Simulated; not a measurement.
Results of a calculation; reference values are marked as such.
Polarisability of neutral hassium, [Rn] 5f14 6d6 7s2, at imaginary frequency. Level of theory: scalar-relativistic Kohn-Sham, PBE, spin-polarised, spherical densities, finite nucleus; open shells are filled with parallel spins first (spin-orbit coupling, left out, can overturn this in heavy ions); Fermi nuclear charge, rms radius 5.97 fm (estimated from 0.836 A^(1/3) + 0.57 fm) (a radial shooting solver on a logarithmic mesh with Libxc functionals). Response by self-consistent Sternheimer equations with the Hartree and adiabatic LDA kernel, the relativistic mass of each level held fixed and spin-orbit coupling left out.

| w (hartree) | alpha1(iw) (bohr^3) |
|---|---|
| 0.00266 | 47.14 |
| 0.0143 | 47.00 |
| 0.0360 | 46.28 |
| 0.0697 | 44.19 |
| 0.118 | 40.08 |
| 0.186 | 33.98 |
| 0.280 | 26.77 |
| 0.413 | 19.70 |
| 0.605 | 13.66 |
| 0.892 | 8.918 |
| 1.35 | 5.446 |
| 2.12 | 3.049 |
| 3.59 | 1.503 |
| 6.94 | 0.5854 |
| 17.5 | 0.1330 |

Static values: alpha1 = 47.14 bohr^3 (6.986 angstrom^3; uncoupled 98.96). C6 = 590.7, triple-dipole C9 = 18850 atomic units. One-pole (London) frequency 4 C6 / (3 alpha1^2) = 0.354 hartree, against 0.142 for minus the highest occupied eigenvalue. Recommended static value: 36 bohr^3 (Schwerdtfeger and Nagle, 2023 table).

Timing: the calculation behind this took 4.8 s of wall time on one thread (processor not recorded).
